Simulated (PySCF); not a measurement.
Ga(H)(OH)2(OH2) (GaH5O3), SMILES O.[OH][GaH][OH] (of its parts, which are bonded in the computed structure), neutral, multiplicity 1. Atoms are numbered in the order given.

```xyz
9

Ga     0.3185    -0.3861     0.0000
H      1.7491    -1.0256     0.0000
O     -0.7645    -0.2132     1.4743
H     -0.3931    -0.6021     2.2851
O     -0.7645    -0.2132    -1.4743
H     -0.3931    -0.6021    -2.2851
O      0.2617     1.7745     0.0000
H     -0.3488     1.7066    -0.7777
H     -0.3488     1.7066     0.7777
```
Charge 0, spin multiplicity 1.

The structure is a stationary point at PBE-D3(BJ)/def2-SVP. The values are those of a single conformer.

All values below come from PySCF with PBE-D3(BJ)/def2-SVP.

Frequencies are harmonic and unscaled.

Computed harmonic wavenumbers and intensities:
| mode | ν (cm⁻¹) | IR (km/mol) | moving atoms (share of kinetic energy) |
|---|---|---|---|
| 1 | 29 | 0.0 | O 74 %, H 19 % |
| 2 | 187 | 43.8 | O 87 % |
| 3 | 199 | 46.4 | O 61 %, Ga 23 %, H 17 % |
| 4 | 220 | 3.4 | H 91 %, O 9 % |
| 5 | 246 | 20.3 | H 54 %, O 31 %, Ga 14 % |
| 6 | 316 | 79.5 | H 48 %, O 44 % |
| 7 | 486 | 8.5 | H 91 %, O 9 % |
| 8 | 505 | 53.8 | H 91 % |
| 9 | 563 | 194.1 | H 94 % |
| 10 | 627 | 29.6 | O 85 %, Ga 13 % |
| 11 | 643 | 52.5 | O 72 %, Ga 16 %, H 12 % |
| 12 | 722 | 64.5 | H 84 %, O 14 % |
| 13 | 745 | 468.3 | H 88 %, O 10 % |
| 14 | 778 | 3.3 | H 90 % |
| 15 | 798 | 140.0 | H 90 %, O 9 % |
| 16 | 1602 | 45.9 | H 93 % |
| 17 | 1946 | 136.9 | H 99 % |
| 18 | 3456 | 63.3 | H 96 % |
| 19 | 3524 | 172.5 | H 93 % |
| 20 | 3760 | 73.1 | H 94 % |
| 21 | 3761 | 5.3 | H 94 % |
